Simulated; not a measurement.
Reaction (ligand exchange at the Si–Br bond): `N[SiH](Br)CF` + H–F → `N[SiH](F)CF` + HBr

Calculated with an electronic-structure code (gas phase, PBE0-D4/def2-TZVP geometries, no zero-point term in ΔE). CCSD(T)/CBS is the MP2 limit (def2-TZVPP, def2-QZVPP) plus CCSD(T) − MP2 in def2-TZVPP, frozen cores. This one scheme is used for every species. Functionals use def2-TZVPP. B3LYP here is the variant with VWN-RPA as its local correlation; programs differ in this. For Br outer-core shells are correlated without core-valence functions, which leaves a few kJ/mol of doubt a bond. Scalar relativity is left out up to krypton. One conformer a species, not always the lowest.

`N[SiH](Br)CF`:

Z-matrix (Å, degrees):
```
Si
Br 1 2.241
C 1 1.888 2 107.7
N 1 1.699 2 115.0 3 -118.8
H 1 1.480 2 105.4 3 119.6
F 3 1.393 1 109.2 2 -78.2
H 3 1.093 1 112.3 2 42.1
H 3 1.096 1 110.3 2 163.2
H 4 1.007 1 120.8 2 -66.3
H 4 1.009 1 118.1 2 76.6
```

H–F:

Z-matrix (Å, degrees):
```
F
H 1 0.920
```

`N[SiH](F)CF`:

```xyz
10

N    -0.245   -1.473    0.538
Si    0.722   -0.158    0.095
F     1.515    0.526    1.310
C    -0.432    1.144   -0.633
F    -1.616    1.182    0.108
H     0.135   -2.364    0.808
H    -1.164   -1.318    0.921
H     1.768   -0.587   -0.861
H    -0.691    0.903   -1.669
H     0.009    2.145   -0.617
```

HBr:

```xyz
2

Br   -0.251   -0.311    0.587
H     0.251    0.311   -0.587
```

| level | ΔE (kcal/mol) |
| --- | --- |
| PBE-D4 | -9.2 |
| B3LYP-D4 | -12.1 |
| B2PLYP | -13.0 |
| PBE | -10.4 |
| SCS-MP2/def2-TZVPP | -11.9 |
| CCSD(T)/def2-TZVPP | -11.8 |
| MP2/def2-QZVPP | -9.5 |
| HF/CBS(def2) | -15.6 |

Q: What does CCSD(T)/CBS give? (Best estimate.)

A: the program gave: -10.4 kcal/mol. The listed levels differ from it by 1.2, -1.7, -2.6, 0.0, -1.5, -1.4, 0.9, -5.2 kcal/mol.

Largest T1 diagnostic among the species: 0.011.

In def2-TZVPP, CCSD(T) changes the Hartree–Fock value by +3.2 kcal/mol (the triples alone add +0.7 kcal/mol) and MP2 changes it by +4.9 kcal/mol. The D4 term adds +1.9 kcal/mol with B3LYP and +1.0 kcal/mol with PBE0; it sums over pairs of atoms, weighted by their polarisabilities, and B3LYP, whose exchange is more repulsive, gets the larger term.

CCSD(T)/CBS has its own doubt, a few kJ/mol and more with outer-core shells, so smaller differences from it don't rank the levels.

Wall times of runs on species here (2 to 10 atoms): PBE-D4/def2-TZVPP single point (4 runs), 0.2 to 2.5 s each on 2 to 4 threads; PBE0-D4/def2-TZVPP single point (4 runs), 0.15 to 3.2 s each on 2 to 4 threads; PBE0-D4/def2-TZVP vibrational analysis (3 runs), 1.2 s to 2.3 min each on 2 to 4 threads; CCSD(T)/def2-QZVPP single point (2 runs), 0.75 to 6.5 s each on 2 threads; CCSD(T)/def2-TZVPP single point (4 runs), 0.25 s to 4 min each on 2 to 4 threads; MP2/def2-QZVPP single point (2 runs), 9 to 24 s each on 4 threads. They ran on various AMD EPYC, Arm Neoverse and Intel Xeon processors (where recorded). Some hosts were shared, so the times are rough. The program was a development build.
